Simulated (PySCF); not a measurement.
NMR problem set

- NMR shieldings at PBE0/pcSseg-1/GIAO
- coordinates at the GFN2-xTB level
- program: PySCF 2.14.0 with density-fitted response routines
- in vacuum, single conformer, one averaged value for each set of equivalent atoms, no relativistic terms

Chemical shifts δ = σref − σ; TMS for 1H, 13C, all at this level. Where no couplings were computed, multiplicities follow the n + 1 count of equivalent neighbours, and m marks all less simple cases (inequivalent or close neighbours, rings, F or P nearby). Shifts are as computed. Against solution values, carbons near 30 ppm lie about +3 ppm off and those near 130 ppm about +5 ppm. Of 1211 compounds with measured shifts, 218 miss one by over three times the rms of a fit or turn the order of signals round; such compounds aren't used in these exercises.

Question: C₆H₁₂OSi₂. 1H NMR (500 MHz, computed): δ 4.83 (s, 3H), 4.32 (m, 1H), 2.09 (s, 1H), 1.95 (m, 2H), 1.92 (m, 2H), 0.42 (s, 3H). 13C{1H} NMR (computed): δ 104.1 (CH), 91.3 (C), 68.6 (CH), 31.0 (CH2), -0.2 (CH3). Identify the compound.

Answer: SMILES C#C[Si@]1(C)C[C@H](O[SiH3])C1. Rings plus π bonds: 3 (1 ring in the answer). 5 carbon signals for 6 carbons: some carbons are equivalent by symmetry or fast rotation. Carbon types of the structure: 1 × C, 2 × CH, 2 × CH2, 1 × CH3, leaving 3 H on heteroatoms. δC 104.1: terminal alkyne carbon; the triple bond shields along its axis, which puts it between sp3 and sp2 carbons. δC 91.3: alkyne carbon; sp carbons lie upfield of alkene carbons because the cylindrical π system leaves one tensor component strongly shielded. δC 68.6: sp3 CH bonded to O; deshielded by the electronegative neighbour. δH 0.42: hydrogen on a methyl carbon bonded to Si; an electropositive neighbour shields it, as in TMS itself.

The data come from this structure; uniqueness wasn't tested.

Question: C₆H₁₂OSi₂. 1H NMR (400 MHz, computed): δ 5.45 (m, 1H), 5.34 (m, 1H), 5.27 (m, 1H), 4.86 (m, 1H), 2.84 (m, 1H), 2.83 (m, 1H), 2.45 (m, 1H), 2.04 (m, 1H), 2.00 (s, 3H), 1.81 (m, 1H). 13C{1H} NMR (computed): δ 161.9 (C), 143.8 (C), 48.0 (CH2), 44.5 (CH), 32.0 (CH2), 22.0 (CH3). Give a structure.

Answer: `C12=C(C)CC[C@@H]1[SiH2]O[SiH2]2`. Rings plus π bonds: 3 (2 rings in the answer). 6 carbon signals for 6 carbons: no two carbons are equivalent. Carbon types of the structure: 2 × C, 1 × CH, 2 × CH2, 1 × CH3, leaving 4 H on heteroatoms. δC 161.9, 143.8: fully substituted alkene carbon; the olefinic region. δC 32.0: sp3 CH2 in a ring; a saturated carbon with 2 carbon neighbours and no heteroatom attached. δH 2.84: hydrogen on an allylic sp3 CH bonded to Si; allylic position. δH 2.00: hydrogen on an allylic methyl carbon; allylic position.

The data come from this structure; uniqueness wasn't tested.

Time and hardware: of two timed runs behind this (PBE0/pcSseg-1 NMR shielding; inputs of 21 atoms), the shorter took 2.6 min of wall time and the longer 3.1 min, on one thread of Intel Xeon at 2.5 GHz. The hosts were shared with other jobs.
